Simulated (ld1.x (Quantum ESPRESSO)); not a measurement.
## thorium (Th): PAW pseudisation with LDA (PZ), scalar-relativistic reference atom.

ld1.x (Quantum ESPRESSO) 7.5 input, shortened:

```
&input
   title='Th', zed=90., rel=1, dft='PZ', iswitch=3,
   config='[Rn] 5f0 6d3 7s1 7p0'
 /
 &inputp
   pseudotype=3, lpaw=.true., tm=.true., lloc=-2, rcloc=3.55,
   nlcc=.true., new_core_ps=.true., rcore=0.90,
   which_augfun='BESSEL', rmatch_augfun=1.10
 /
8
6S  1  0   2.00   0.00  1.95  2.35  0.0
7S  2  0   1.00   0.00  1.95  2.35  0.0
6P  2  1   6.00   0.00  3.20  3.75  0.0
7P  3  1   0.00   0.00  3.20  3.75  0.0
5D  3  2  10.00   0.00  1.20  1.50  0.0
6D  4  2   3.00   0.00  1.20  1.50  0.0
5F  4  3   0.00   0.00  1.55  1.80  0.0
5F  4  3   0.00   0.10  1.55  1.80  0.0
 &test
   configts(1)='5d10 5f0 6s2 6p6 6d3 7s1 7p0'
 /
```

Problem. Is a potential produced?

Solution. No. ld1.x (Quantum ESPRESSO) 7.5 stopped with "new_paw_hamiltonian: negative rho": the pseudo-density turned negative during the self-consistent test, most likely because a state had been found with a wrong node count and its wave set to zero before. Before that it printed "Warning: n=3, l=2 expected 0 nodes, found 1".

Run time: the run behind this lasted 0.68 s of wall time on one thread (processor not recorded).
